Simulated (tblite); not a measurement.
C4H10BOP.
Numbering: `[O:1]=[CH:2][C@@H:3]1[CH2:4][C@H:5]1[BH2-:6][PH3+:7]` (hydrogens: H8 on C2; H9 on C3; H10, H11 on C4; H12 on C5; H13, H14 on B6; H15, H16, H17 on P7)
Bond orders are those of one Lewis drawing.

Computed with GFN2-xTB (tblite), gas phase: L-BFGS steps from a force-field or distance-geometry start until the largest atomic force falls under 0.01 eV/Å.

Step 61: E = -583.0795 eV
```
atom  x, y, z in Å  |  force x, y, z in eV/Å
O1     -2.3782    0.9633   -2.1008    0.027  -0.003  -0.001
C2     -2.1318    0.5841   -0.9811   -0.001   0.003   0.022
C3     -1.1473   -0.4273   -0.6221    0.006   0.012  -0.011
C4     -1.3261   -1.2179    0.6537   -0.019   0.009  -0.025
C5     -0.2624   -0.1807    0.5999   -0.006  -0.031   0.037
B6      1.2999   -0.5934    0.5770    0.010  -0.022   0.014
P7      2.2079    0.9643   -0.0996   -0.003   0.005  -0.002
H8     -2.6627    1.0270   -0.1108    0.019   0.000   0.024
H9     -0.6946   -0.9295   -1.4679    0.020   0.000  -0.003
H10    -1.0302   -2.2555    0.6172   -0.018   0.018   0.011
H11    -2.2181   -1.0324    1.2360    0.000  -0.015  -0.014
H12    -0.5107    0.7349    1.1358   -0.026  -0.006  -0.004
H13     1.5607   -1.4856   -0.1649    0.011  -0.005  -0.005
H14     1.7548   -0.7523    1.6698   -0.012   0.018  -0.002
H15     1.9218    1.4494   -1.3614   -0.011  -0.004  -0.016
H16     3.5874    1.0157   -0.1805    0.007   0.002  -0.019
H17     2.0227    2.1479    0.5899   -0.002   0.019  -0.004
```

Step 62: E = -583.0798 eV
```
atom  x, y, z in Å  |  force x, y, z in eV/Å
O1     -2.3696    0.9676   -2.1013    0.021  -0.001  -0.001
C2     -2.1300    0.5850   -0.9813   -0.008   0.015   0.030
C3     -1.1458   -0.4259   -0.6208   -0.011   0.002  -0.012
C4     -1.3268   -1.2186    0.6535   -0.009   0.011  -0.010
C5     -0.2630   -0.1807    0.6023   -0.003  -0.040   0.046
B6      1.2993   -0.5940    0.5775    0.017  -0.018   0.019
P7      2.2069    0.9644   -0.1007   -0.019  -0.011   0.003
H8     -2.6673    1.0250   -0.1125    0.029  -0.009   0.012
H9     -0.6915   -0.9261   -1.4670    0.023  -0.003  -0.002
H10    -1.0295   -2.2559    0.6197   -0.016   0.018  -0.004
H11    -2.2197   -1.0359    1.2359    0.006  -0.002  -0.024
H12    -0.5104    0.7338    1.1401   -0.031  -0.003  -0.007
H13     1.5587   -1.4857   -0.1661    0.012   0.001   0.005
H14     1.7550   -0.7529    1.6705   -0.013   0.016  -0.013
H15     1.9195    1.4463   -1.3631   -0.014   0.000  -0.021
H16     3.5858    1.0167   -0.1837    0.018   0.001  -0.018
H17     2.0214    2.1489    0.5870   -0.002   0.021  -0.004
```

**Question.** Estimate the geometry and energy of step 63. (The exact step hangs on the optimiser's Hessian estimate; all steps are aligned on step 62, rigid shifts and turns removed.)

**Answer.** E = -583.0803 eV, largest force 0.056 eV/Å
```
atom  x, y, z in Å  |  force x, y, z in eV/Å
O1     -2.3622    0.9702   -2.1014    0.007   0.019  -0.040
C2     -2.1276    0.5868   -0.9811    0.002   0.003   0.056
C3     -1.1441   -0.4244   -0.6197   -0.019  -0.013  -0.003
C4     -1.3285   -1.2197    0.6523    0.005   0.006   0.011
C5     -0.2636   -0.1826    0.6057   -0.001  -0.031   0.038
B6      1.2990   -0.5951    0.5787    0.015  -0.005   0.019
P7      2.2051    0.9652   -0.1016   -0.030  -0.023   0.006
H8     -2.6686    1.0258   -0.1143    0.030  -0.010   0.018
H9     -0.6887   -0.9228   -1.4665    0.024  -0.003   0.003
H10    -1.0300   -2.2566    0.6216   -0.013   0.007  -0.026
H11    -2.2221   -1.0402    1.2347    0.005   0.015  -0.030
H12    -0.5101    0.7308    1.1458   -0.035  -0.001  -0.010
H13     1.5587   -1.4856   -0.1666    0.011   0.005   0.015
H14     1.7547   -0.7518    1.6717   -0.006   0.008  -0.015
H15     1.9164    1.4431   -1.3650   -0.016   0.003  -0.021
H16     3.5836    1.0172   -0.1878    0.023   0.002  -0.015
H17     2.0210    2.1518    0.5833   -0.002   0.018  -0.006
```

The energy changes by -0.0004 eV. The first-order estimate −F·Δx gives -0.0006 eV and the mean of the old and new forces, exact on a quadratic surface, -0.0004 eV. The step makes an angle of 72° with the force vector and moves no atom by more than 0.008 Å.

The cost below is that of the whole relaxation. On one thread of an Intel Xeon at 2.50 GHz, on a shared host, this took 3.1 s wall, 2.5 s CPU.
